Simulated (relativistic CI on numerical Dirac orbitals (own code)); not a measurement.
Calculated levels, Fr61+

Computed by Dirac-Coulomb-Breit CI, KLI orbitals optimised for each configuration, a model potential for QED, unscaled Slater integrals (own radial code, finite nucleus).

Configurations in the expansion (outside the closed core [Ne]): 3s2 3p6 3d8, 3s2 3p5 3d9, 3s2 3p4 3d10, 3s 3p6 3d9, 3p6 3d10, 3s 3p5 3d10, 3s2 3p6 3d7 4s, 3s2 3p6 3d7 4p, 3s2 3p4 3d9 4s, 3s2 3p6 3d7 4d, 3s2 3p4 3d9 4p, 3s2 3p5 3d8 4s, 3s2 3p6 3d7 4f, 3s2 3p4 3d9 4d, 3s2 3p5 3d8 4p, 3s 3p5 3d9 4s, 3s2 3p6 3d6 4s2, 3s 3p5 3d9 4p, 3s2 3p5 3d8 4d, 3s2 3p6 3d6 4s 4p, 3s 3p6 3d8 4s, 3s 3p5 3d9 4d, 3s2 3p5 3d8 4f, 3p6 3d9 4s, 3s2 3p6 3d7 5s, 3s2 3p6 3d6 4p2, 3s2 3p6 3d6 4s 4d, 3s2 3p6 3d7 5p, 3s 3p6 3d8 4p, 3s2 3p5 3d7 4s2, 3p6 3d9 4p, 3s2 3p6 3d6 4p 4d, 3s2 3p6 3d7 5d, 3s2 3p6 3d7 5f, 3s2 3p5 3d7 4s 4p, 3p6 3d9 4d. Levels of other configurations are missing.

The lowest level is 3s2 3p6 3d8 3F_4, with 84 % of that term; Hund's rules for 3s2 3p6 3d8 give 3F with J = 4, in agreement.

```
No.   Configuration  Term  J   E (Ry)    %  Landé g  Lifetime (s)
  1     3s2 3p6 3d8    3F  4    0.000   84    1.195              
  2     3s2 3p6 3d8    1D  2    0.839   49    1.172      1.13e+01
  3     3s2 3p6 3d8    1S  0    2.734   53               4.50e-02
  4     3s2 3p6 3d8    3F  3   10.593  100    1.067      2.75e-08
  5     3s2 3p6 3d8    3P  2   11.477   51    1.143      4.85e-08
  6     3s2 3p6 3d8    1G  4   11.897   84    1.022      1.03e-07
  7     3s2 3p6 3d8    3P  1   11.986  100    1.485      3.85e-08
  8     3s2 3p6 3d8    3F  2   21.835   63    0.801      1.82e-08
  9     3s2 3p6 3d8    3P  0   24.084   54               1.51e-08
 10     3s2 3p5 3d9   3F°  4   43.921  100    1.234      1.06e-12
 11     3s2 3p5 3d9   1D°  2   44.822   51    1.174      4.95e-13
 12     3s2 3p5 3d9   3D°  3   46.282   76    1.240      2.50e-13
 13     3s2 3p5 3d9   1P°  1   47.291   56    1.119      3.40e-13
 14     3s2 3p5 3d9   3D°  2   55.887   54    1.065      3.63e-13
 15     3s2 3p5 3d9   3P°  0   56.610  100               3.98e-13
 16     3s2 3p5 3d9   3P°  1   56.724   48    1.010      3.45e-13
 17     3s2 3p5 3d9   3F°  3   56.746   55    1.035      3.71e-13
 18    3s2 3p4 3d10    3P  2   90.676   67    1.319      1.80e-13
 19    3s2 3p4 3d10    1S  0   92.632   65               1.69e-13
 20     3s2 3p5 3d9   3P°  2   97.236   48    1.278      5.37e-14
 21     3s2 3p5 3d9   3F°  3   97.843   40    1.089      4.95e-14
 22     3s2 3p5 3d9   3F°  2  106.456   74    0.749      1.12e-13
 23     3s2 3p5 3d9   3D°  1  109.422   48    0.823      4.49e-14
 24      3s 3p6 3d9    3D  3  119.441  100    1.316      5.63e-14
 25      3s 3p6 3d9    1D  2  120.486   51    1.068      5.68e-14
 26      3s 3p6 3d9    3D  1  130.326  100    0.483      5.84e-14
 27      3s 3p6 3d9    3D  2  130.871   52    1.074      6.52e-14
 28    3s2 3p4 3d10    3P  1  142.107  100    1.485      4.44e-14
 29    3s2 3p4 3d10    1D  2  143.442   66    1.134      3.86e-14
 30     3s 3p5 3d10   3P°  2  163.595  100    1.481      8.29e-14
 31     3s 3p5 3d10   1P°  1  166.872   62    1.173      4.07e-14
 32  3s2 3p6 3d7 4s    5F  5  182.270   55    1.282      7.83e-11
 33  3s2 3p6 3d7 4s    3F  4  182.595   44    1.121      1.58e-11
 34  3s2 3p6 3d7 4s    3P  2  183.559   51    1.401      2.76e-11
 35  3s2 3p6 3d7 4s    1P  1  183.686   32    0.993      1.80e-11
 36  3s2 3p6 3d7 4s    3D  3  184.239   52    1.336      2.16e-11
 37  3s2 3p6 3d7 4s    1D  2  184.433   31    1.066      1.31e-11
 38  3s2 3p6 3d7 4p   3F°  4  191.572   34    1.257      1.09e-11
 39  3s2 3p6 3d7 4p   3G°  5  191.719   37    1.148      1.47e-11
 40  3s2 3p6 3d7 4p   3P°  1  192.803   30    1.333      1.12e-11
 41  3s2 3p6 3d7 4p   3D°  2  192.862   29    1.062      1.50e-11
 42  3s2 3p6 3d7 4s    5F  4  192.978   73    1.268      5.60e-11
 43  3s2 3p6 3d7 4s    3F  3  193.187   46    1.069      2.10e-11
 44  3s2 3p6 3d7 4p   3P°  2  193.500   28    1.293      7.14e-12
 45  3s2 3p6 3d7 4s    5F  5  193.542   39    1.196      5.08e-11
 46  3s2 3p6 3d7 4p   3F°  3  193.587   27    1.111      9.57e-12
 47  3s2 3p6 3d7 4s    3F  4  193.752   38    1.021      1.93e-11
 48  3s2 3p6 3d7 4s    3D  1  193.993   27    1.069      3.22e-11
 49  3s2 3p6 3d7 4s    5P  2  193.996   33    1.279      2.63e-11
 50  3s2 3p6 3d7 4s    5P  3  194.106   55    1.453      5.72e-11
 51  3s2 3p6 3d7 4s    3P  1  194.303   47    1.530      2.00e-11
 52  3s2 3p6 3d7 4s    3H  6  194.305  100    1.151      4.17e-11
 53  3s2 3p6 3d7 4s    3P  2  194.431   47    1.256      1.47e-11
 54  3s2 3p6 3d7 4s    3P  0  194.437  100               1.60e-11
 55  3s2 3p6 3d7 4s    1H  5  194.489   59    0.998      2.07e-11
 56    3s2 3p4 3d10    3P  0  195.018   65               2.59e-14
 57  3s2 3p6 3d7 4s    3F  4  195.080   61    1.153      2.99e-11
 58  3s2 3p6 3d7 4s    3F  3  195.138   43    0.947      2.48e-11
 59  3s2 3p6 3d7 4s    1F  3  195.464   39    1.149      2.22e-11
 60  3s2 3p6 3d7 4s    3F  2  195.486   60    0.849      2.09e-11
 61  3s2 3p6 3d7 4s    3D  1  197.133   89    0.515      1.79e-11
 62  3s2 3p6 3d7 4s    3D  2  197.225   53    1.102      1.33e-11
 63  3s2 3p6 3d7 4p   5F°  3  202.319   31    1.224      1.66e-13
 64  3s2 3p6 3d7 4p   5G°  4  202.354   36    1.093      5.50e-13
 65  3s2 3p6 3d7 4p   3I°  5  202.895   28    1.060      6.99e-13
 66  3s2 3p6 3d7 4p   5D°  4  202.989   24    1.153      6.77e-14
 67  3s2 3p6 3d7 4p   3F°  2  203.257   30    0.969      3.97e-13
 68  3s2 3p6 3d7 4p   3D°  1  203.261   38    0.974      3.03e-13
 69  3s2 3p6 3d7 4p   5P°  2  203.340   21    1.453      9.31e-13
 70  3s2 3p6 3d7 4p   3P°  0  203.422   43               1.51e-11
```

Energies count from the lowest computed level; ° marks odd parity; lifetimes are radiative, by E1, M1, E2, M2 decay to levels of this space only.

The mean weight of the leading LS term, summed over parents, in these 70 levels is 56 %, and that of the leading jj configuration (from the same eigenvectors) 99 %, so jj coupling describes them better and the LS labels are nominal.

At this charge energies of transitions that change n are usually good to better than 1 %, and those within a shell (Δn = 0) to a few per cent.

LS names give the leading component of a level, which can be under half, so a name can repeat, a term be missing and a line seem to break the LS rules.

The run behind this needed 16 s (wall time) on one thread (processor not recorded).
